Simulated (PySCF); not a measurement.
All of these have the formula C5H14OSi2. Method used: TDDFT CAM-B3LYP/def2-SVPD, vertical, gas phase, core orbitals frozen in the response (PySCF). Geometries: PBE0-D3(BJ)/def2-SVP; one conformer of each isolated species. Triplets are in the Tamm–Dancoff approximation. 'Strongest' means the level of largest summed f among the lowest 10 singlets; it needn't be the same kind of state in each.

Task: Rank by computed lowest singlet excitation energy, highest first.
A. `CC(C)OC1[SiH2]C[SiH2]1`
B. `CCC[Si]1(O[SiH3])CC1`
C. `C=CC[Si](C)(C)O[SiH3]`
D. `CCO[Si@H](C)/C=C\[SiH3]`
E. `CCO[Si@@H](C)/C=C/[SiH3]`

Result: C (6.62 eV), A (6.13 eV), B (5.93 eV), E (5.81 eV), D (5.57 eV).

```tsv
SMILES	S1 (eV)	first f ≥ 0.01 (nm)	α (au)	LUMO (eV)	f (strongest)	strongest (eV)	S1 mainly
C=CC[Si](C)(C)O[SiH3]	6.62	187	114.5	0.96	0.18	6.62	H→L (65%)
CC(C)OC1[SiH2]C[SiH2]1	6.13	202	117.5	0.82	0.09	7.36	H→L (84%)
CCC[Si]1(O[SiH3])CC1	5.93	181	113.2	0.87	0.08	6.92	H→L (88%)
CCO[Si@@H](C)/C=C/[SiH3]	5.81	188	121.6	0.24	0.33	6.61	H-2→L (79%)
CCO[Si@H](C)/C=C\[SiH3]	5.57	195	117.4	0.05	0.29	6.35	H-1→L (75%)
```

H and L stand for HOMO and LUMO.

Mean S1 by what the SMILES shows (count): single bonds only 6.03 eV (2); a double or triple bond but no aromatic ring 6.00 eV (3).

- `C=CC[Si](C)(C)O[SiH3]`: Löwdin shares by element: HOMO carbon 70% or more, silicon 7% or more (atoms not listed hold the other 23%); LUMO silicon 23%, carbon 15% or more (atoms not listed hold the other 62%).
- `CC(C)OC1[SiH2]C[SiH2]1`: Löwdin shares by element: HOMO oxygen 40%, carbon 20% or more, silicon 13% or more, hydrogen 4% or more (atoms not listed hold the other 23%); LUMO silicon 31%, carbon 20% or more (atoms not listed hold the other 49%).
- `CCC[Si]1(O[SiH3])CC1`: Löwdin shares by element: HOMO carbon 52% or more, silicon 23% or more, oxygen 8% (atoms not listed hold the other 17%); LUMO silicon 42%, oxygen 10%, hydrogen 6% or more (atoms not listed hold the other 42%).
- `CCO[Si@@H](C)/C=C/[SiH3]`: Löwdin shares by element: HOMO carbon 32% or more, oxygen 23%, silicon 10% or more (atoms not listed hold the other 36%); LUMO carbon 61% or more, silicon 18% (atoms not listed hold the other 20%).
- `CCO[Si@H](C)/C=C\[SiH3]`: Löwdin shares by element: HOMO carbon 59% or more, oxygen 8%, silicon 7% or more (atoms not listed hold the other 26%); LUMO carbon 58% or more, silicon 19% (atoms not listed hold the other 22%).

Without π bonds the low states are Rydberg-like; a valence basis with one diffuse set may place them up to an eV too high.

Time and hardware: 5 timed runs behind this (TDDFT CAM-B3LYP/def2-SVPD; inputs of 22 atoms) took 5.9 to 19 min of wall time each (median 11 min), on one thread of Arm Neoverse N1. The hosts were shared with other jobs.
